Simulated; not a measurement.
Values are calculated unless marked as measured or tabulated.
All-electron atom: Cn in [Rn] 5f14 6d10 7s2 (a chosen configuration; the ground configuration is not known). Code: a radial shooting solver on a logarithmic mesh with Libxc functionals. Model: scalar-relativistic Kohn-Sham, AM05, spin-unpolarised, spherical densities, point nucleus.

Unscreened Slater integrals over Kohn-Sham orbitals (cm^-1).

integral    value
F0(6d,6d)  113780
F2(6d,6d)   59388
F4(6d,6d)   39424
F0(6d,7s)   92267
G2(6d,7s)   32969
F0(6d,6p)  133020
F2(6d,6p)   63788
G1(6d,6p)   70715
G3(6d,6p)   44440
F0(6d,5f)  144590
F2(6d,5f)   41582
F4(6d,5f)   20413
G1(6d,5f)   13473
G3(6d,5f)   12261
G5(6d,5f)  9945.4
F0(7s,7s)   81540
F0(7s,6p)  100120
G1(7s,6p)   11250
F0(7s,5f)  104860
G3(7s,5f)  4101.5
F0(6p,6p)  169230
F2(6p,6p)   92649
F0(6p,5f)  198740
F2(6p,5f)   80179
G2(6p,5f)   37868
G4(6p,5f)   30395
F0(5f,5f)  278810
F2(5f,5f)  142320
F4(5f,5f)   95063
F6(5f,5f)   70732

Time and hardware: the calculation behind this took 0.26 s of wall time on one thread (processor not recorded).
